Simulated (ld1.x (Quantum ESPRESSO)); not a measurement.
## Configuration tests for Zn (Z = 30) (PAW)

```json
{
  "Element": "zinc",
  "Generator": "ld1.x (Quantum ESPRESSO) 7.5",
  "Type": "PAW",
  "Functional": "BLYP",
  "Relativity": "scalar-relativistic",
  "Frozen core": "[Ne]",
  "Valence charge": "20",
  "Reference configuration": "3s2 3p6 3d10 4s2 4p0",
  "Partial waves": "3s (bound): rcut 0.90, rcutus 1.20 bohr; 4s (bound): rcut 0.90, rcutus 1.20 bohr; 3p (bound): rcut 1.20, rcutus 1.30 bohr; 4p (bound, empty): rcut 1.20, rcutus 1.30 bohr; 3d (bound): rcut 0.55, rcutus 0.65 bohr; 3d channel at 0.15 Ry: rcut 0.55, rcutus 0.65 bohr",
  "Local potential": "all-electron potential smoothed inside 1.15 bohr (lloc = -1)",
  "Core correction": "Bessel-smoothed model core, default radius (core density twice the valence density)",
  "Augmentation charge": "BESSEL, radius 0.65 bohr"
}
```

Energies are relative to the spin-unpolarised reference configuration 3s2 3p6 3d10 4s2 4p0; without spin polarisation the order of configurations can differ from experiment. The frozen-core shift is the all-electron ΔE with the core orbitals held at their reference shape minus the fully relaxed ΔE.

Its overlap operator is not positive definite in a basis up to 400 Ry (lowest eigenvalue s -0.02), so the file is unfit for use: the generalised eigenproblem breaks down once the basis is large enough, and its test numbers describe a broken file.

```csv
valence configuration,charge,ΔE all-electron (eV),error AE − PS (meV),frozen-core shift (meV)
3s2 3p6 3d10 4s1 4p0,+1,9.940,-0.9,+1.3
3s2 3p6 3d10 4s0 4p0,+2,28.598,-2.5,+3.4
3s2 3p6 3d9 4s0 4p0,+3,69.143,-6.1,-0.1
3s2 3p6 3d10 4s0 4p2,0,10.657,+0.7,+1.4
3s2 3p6 3d10 4s1 4p1,0,5.108,-0.4,+0.7
3s2 3p6 3d10 4s0 4p1,+1,16.293,-0.6,+2.0
3s2 3p6 3d9 4s2 4p0,+1,17.812,-2.8,-3.9
```

A variational frozen-core shift is positive and of second order in the change. This column holds negative values, so the frozen-core run of ld1.x carries numerical noise or an error of first order here, and the column gives no more than the rough size of the effect.

The ghost test of this file was not conclusive.

The calculation behind this took 4.7 s on one thread (processor not recorded).
